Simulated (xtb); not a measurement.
xtb input (GFN2-xTB):

```bash
xtb mol.xyz --gfn 2 --sp --chrg -1 --uhf 0
```
mol.xyz:
```
3

Nb     0.17153668    -0.14984206     0.18304385
O      0.61028280     0.54759419    -1.31895152
O     -1.48940826     0.22034638     0.38085181
```

Output:

```
           -------------------------------------------------
          |                Calculation Setup                |
           -------------------------------------------------

           -------------------------------------------------
          |                 G F N 2 - x T B                 |
           -------------------------------------------------

        Reference                      10.1021/acs.jctc.8b01176
      * Hamiltonian:
        H0-scaling (s, p, d)           1.850000    2.230000    2.230000
        zeta-weighting                 0.500000
      * Dispersion:
        s8                             2.700000
        a1                             0.520000
        a2                             5.000000
        s9                             5.000000
      * Repulsion:
        kExp                           1.500000    1.000000
        rExp                           1.000000
      * Coulomb:
        alpha                          2.000000
        third order                    shell-resolved
        anisotropic                    true
        a3                             3.000000
        a5                             4.000000
        cn-shift                       1.200000
        cn-exp                         4.000000
        max-rad                        5.000000

          ...................................................
          :                      SETUP                      :
          :.................................................:
          :  # basis functions                  18          :
          :  # atomic orbitals                  17          :
          :  # shells                            7          :
          :  # electrons                        18          :
          :  max. iterations                   250          :
          :  Hamiltonian                  GFN2-xTB          :
          :  restarted?                      false          :
          :  GBSA solvation                  false          :
          :  PC potential                    false          :
          :  electronic temp.          300.0000000     K    :
          :  accuracy                    1.0000000          :
          :  -> integral cutoff          0.2500000E+02      :
          :  -> integral neglect         0.1000000E-07      :
          :  -> SCF convergence          0.1000000E-05 Eh   :
          :  -> wf. convergence          0.1000000E-03 e    :
          :  Broyden damping             0.4000000          :
          :  net charge                         -1          :
          :  unpaired electrons                  0          :
          ...................................................

 iter      E             dE          RMSdq      gap      omega  full diag
   1     18.1481862  0.181482E+02  0.670E+01    5.86       0.0  T
   2     -5.4543419 -0.236025E+02  0.499E+01    0.33       1.0  T
   3     -6.0942320 -0.639890E+00  0.342E+01    0.06       1.0  T
   4     29.3299544  0.354242E+02  0.692E+01   12.12       1.0  T
   5     -8.1189169 -0.374489E+02  0.401E+01    0.60       1.0  T
   6     -9.8176848 -0.169877E+01  0.279E+01    1.31       1.0  T
[...]
         8        2.0000           -0.1678281              -4.5668
         9        2.0000           -0.1021446              -2.7795 (HOMO)
        10                         -0.0486769              -1.3246 (LUMO)
        11                         -0.0322306              -0.8770
        12                          0.0012867               0.0350
        13                          0.0590434               1.6067
        14                          0.1351261               3.6770
       ...                                ...                  ...
        17                          0.6345104              17.2659
      -------------------------------------------------------------
                  HL-Gap            0.0534677 Eh            1.4549 eV
             Fermi-level           -0.0754121 Eh           -2.0521 eV

 SCC (total)                   0 d,  0 h,  0 min,  0.012 sec
 SCC setup                      ...        0 min,  0.000 sec (  0.997%)
 Dispersion                     ...        0 min,  0.000 sec (  0.282%)
 classical contributions        ...        0 min,  0.000 sec (  0.186%)
 integral evaluation            ...        0 min,  0.001 sec (  5.000%)
 iterations                     ...        0 min,  0.011 sec ( 86.463%)
 molecular gradient             ...        0 min,  0.001 sec (  5.606%)
 printout                       ...        0 min,  0.000 sec (  1.338%)

         :::::::::::::::::::::::::::::::::::::::::::::::::::::
         ::                     SUMMARY                     ::
         :::::::::::::::::::::::::::::::::::::::::::::::::::::
         :: total energy             -10.178952630450 Eh    ::
         :: gradient norm              0.033283626523 Eh/a0 ::
         :: HOMO-LUMO gap              1.454931358754 eV    ::
         ::.................................................::
         :: SCC energy               -10.216510963379 Eh    ::
         :: -> isotropic ES            0.218848951895 Eh    ::
         :: -> anisotropic ES          0.007739066848 Eh    ::
         :: -> anisotropic XC         -0.001406085822 Eh    ::
         :: -> dispersion             -0.001695156108 Eh    ::
         :: repulsion energy           0.037558332929 Eh    ::
         :: add. restraining           0.000000000000 Eh    ::
         :: total charge              -1.000000000000 e     ::
         :::::::::::::::::::::::::::::::::::::::::::::::::::::

           -------------------------------------------------
          |                Property Printout                |
           -------------------------------------------------

    * Orbital Energies and Occupations

         #    Occupation            Energy/Eh            Energy/eV
      -------------------------------------------------------------
         1        2.0000           -0.4359163             -11.8619
         2        2.0000           -0.4039608             -10.9923
         3        2.0000           -0.2251422              -6.1264
         4        2.0000           -0.2065889              -5.6216
         5        2.0000           -0.1967844              -5.3548
         6        2.0000           -0.1895792              -5.1587
         7        2.0000           -0.1781436              -4.8475
         8        2.0000           -0.1678281              -4.5668
         9        2.0000           -0.1021446              -2.7795 (HOMO)
        10                         -0.0486769              -1.3246 (LUMO)
        11                         -0.0322306              -0.8770
        12                          0.0012867               0.0350
        13                          0.0590434               1.6067
        14                          0.1351261               3.6770
        15                          0.2986458               8.1266
        16                          0.5102217              13.8838
Note: The following floating-point exceptions are signalling: IEEE_UNDERFLOW_FLAG IEEE_DENORMAL
normal termination of xtb
        17                          0.6345104              17.2659
      -------------------------------------------------------------
                  HL-Gap            0.0534677 Eh            1.4549 eV
             Fermi-level           -0.0754121 Eh           -2.0521 eV

     #   Z          covCN         q      C6AA      α(0)
     1  41 Nb       1.469     0.174   558.590    49.473
     2   8 O        0.734    -0.587    25.873     6.816
     3   8 O        0.734    -0.587    25.873     6.816

 Mol. C6AA /au·bohr⁶  :       1096.364742
 Mol. C8AA /au·bohr⁸  :      97058.799031
 Mol. α(0) /au        :         63.105324

Wiberg/Mayer (AO) data.
largest (>0.10) Wiberg bond orders for each atom

 ---------------------------------------------------------------------------
     #   Z sym  total        # sym  WBO       # sym  WBO       # sym  WBO
 ---------------------------------------------------------------------------
     1  41 Nb   4.350 --     3 O    2.175     2 O    2.175
     2   8 O    2.261 --     1 Nb   2.175
     3   8 O    2.261 --     1 Nb   2.175
 ---------------------------------------------------------------------------

Topologies differ in total number of bonds
Writing topology from bond orders to xtbtopo.mol

molecular dipole:
                 x           y           z       tot (Debye)
 q only:        1.032      -0.901       1.101
   full:        2.020      -1.765       2.156       8.746
molecular quadrupole (traceless):
                xx          xy          yy          xz          yz          zz
 q only:       -3.090      -0.043       3.956       4.345       1.982      -0.866
  q+dip:       -3.077      -0.966       3.767       5.503       1.010      -0.690
   full:       -1.866      -2.170       1.991       5.354      -1.038      -0.125

           -------------------------------------------------
          | TOTAL ENERGY              -10.178952630450 Eh   |
          | GRADIENT NORM               0.033283626523 Eh/α |
          | HOMO-LUMO GAP               1.454931358754 eV   |
           -------------------------------------------------

------------------------------------------------------------------------
------------------------------------------------------------------------
 total:
 SCF:
```

This state (charge -1, singlet) is run at the relaxed geometry of the species with charge 0 and multiplicity 2.
